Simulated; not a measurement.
Values are calculated unless marked as measured or tabulated.
Initial-state core-level shifts of neutral mendelevium when its valence configuration changes from [Rn] 5f13 7s2. Level of theory: scalar-relativistic Kohn-Sham, LDA (Slater exchange, Perdew-Wang correlation), spin-polarised, spherical densities, finite nucleus; open shells are filled with parallel spins first (spin-orbit coupling, left out, can overturn this in heavy ions); Fermi nuclear charge, rms radius 5.89 fm (estimated from 0.836 A^(1/3) + 0.57 fm) (a radial shooting solver on a logarithmic mesh with Libxc functionals). Shifts are changes of the shell-averaged eigenvalues in eV (positive: less bound); the change of the density at the nucleus, which sets a Mossbauer isomer shift, is in e/bohr^3, on a base of 1.489e+07.

| valence | 4p | 4f | 6s | 6p | density at nucleus |
|---|---|---|---|---|---|
| 5f12 6d1 7s2 | -6.145 | -6.177 | -4.289 | -3.302 | +264 |
| 5f12 7s2 7p1 | -8.879 | -8.909 | -7.130 | -6.032 | +367 |
| 5f13 6d1 7s1 | +0.062 | +0.063 | +0.133 | +0.108 | -277 |
| 5f13 6d0.5 7s1.5 | -0.002 | -0.002 | +0.036 | +0.022 | -140 |
| 5f14 7s1 | +5.665 | +5.686 | +4.520 | +3.689 | -455 |
| 5f13.5 6d0.5 7s1 | +2.750 | +2.762 | +2.105 | +1.643 | -371 |
| 5f11 7s2 7p2 | -18.317 | -18.385 | -14.221 | -11.875 | +772 |
| 5f13 7s1 7p1 | -1.808 | -1.806 | -1.868 | -1.846 | -254 |
| 5f14 6d0.5 7s0.5 | +4.824 | +4.847 | +3.644 | +2.796 | -564 |

Time and hardware: 10 timed runs behind this needed 0.41 to 0.83 s of wall time each (median 0.51 s), on one thread (processor not recorded).
